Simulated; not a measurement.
Results of a calculation; reference values are marked as such.
Task: Spin polarisation of the 5f6 shell in the plutonium ion Pu2+. Start: [Rn] 5f(up 3, down 3); electrons of 5f are moved from spin down to spin up, other shells keep equal spins. Code: a radial shooting solver on a logarithmic mesh with Libxc functionals. Model: scalar-relativistic Kohn-Sham, PBE, spin-polarised, spherical densities, finite nucleus; Fermi nuclear charge, rms radius of each element as measured or else 0.836 A^(1/3) + 0.57 fm. Estimate the energy gained and the exchange splitting at a moment of 6 Bohr magnetons.

Result: At moment 6 the spin-polarisation energy is -4.765 eV and the 5f exchange splitting 3.177 eV, that is 0.530 eV per Bohr magneton; E = -I m^2/4 would give I = 0.529 eV.

Run times: of two timed runs behind this, the shorter took 0.34 s of wall time and the longer 0.44 s, on one thread (processor not recorded).
